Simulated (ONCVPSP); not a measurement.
## An odd input for ONCVPSP 4.0.1 (Am (Z = 95))

Command:

```bash
oncvpsp.x < Am.dat > Am.out
```

Input:

```
# ATOM AND REFERENCE CONFIGURATION
# atsym  z   nc   nv     iexc    psfile
  Am 95.00   13    5        3      upf
#
#   n    l    f
    1    0    2.00
    2    0    2.00
    2    1    6.00
    3    0    2.00
    3    1    6.00
    3    2   10.00
    4    0    2.00
    4    1    6.00
    4    2   10.00
    4    3   14.00
    5    0    2.00
    5    1    6.00
    5    2   10.00
    5    3    6.00
    6    0    2.00
    6    1    6.00
    6    2    1.00
    7    0    2.00
#
# PSEUDOPOTENTIAL AND OPTIMIZATION
# lmax
    3
#
#   l,   rc,      ep,       ncon, nbas, qcut
    0    2.05    0.00    4    7    5.10
    1    2.25    0.00    4    8    7.10
    2    2.80    0.00    4    8    4.10
    3    1.85    0.00    4    8    9.50
#
# LOCAL POTENTIAL
# lloc, lpopt,  rc(5),   dvloc0
    4    5    1.85    4.00
#
# VANDERBILT-KLEINMAN-BYLANDER PROJECTORs
# l, nproj, debl
    0    2    0.80
    1    3    4.00
    2    2    1.60
    3    2    3.70
#
# MODEL CORE CHARGE
# icmod, fcfact, rcfact
    3    4.75    1.70
#
# LOG DERIVATIVE ANALYSIS
# epsh1, epsh2, depsh
    5.00   -3.00    0.02
#
# OUTPUT GRID
# rlmax, drl
    6.00    0.01
#
# TEST CONFIGURATIONS
# ncnf
    4
# nvcnf
#   n    l    f
    5
    5    3    7.00
    6    0    2.00
    6    1    6.00
    6    2    0.00
    7    0    2.00
#
    5
    5    3    7.00
    6    0    2.00
    6    1    6.00
    6    2    0.00
    7    0    1.00
#
    5
    5    3    7.00
    6    0    2.00
    6    1    6.00
    6    2    0.00
    7    0    0.00
#
    6
    5    3    7.00
    6    0    2.00
    6    1    6.00
    6    2    0.00
    7    0    1.00
    7    1    1.00
#
```

This is an input that runs to its end, with one change: epsh1 and epsh2 swapped.

Q: How does the run end?

A: The program refuses the input: "test_data: must have epsh2 > epsh1".

```
ONCVPSP  (Optimized Norm-Conservinng Vanderbilt PSeudopotential)
scalar-relativistic version 4.0.1

test_data: must have epsh2 > epsh1
ERROR: test_data found   1 ERROR; stopping
```
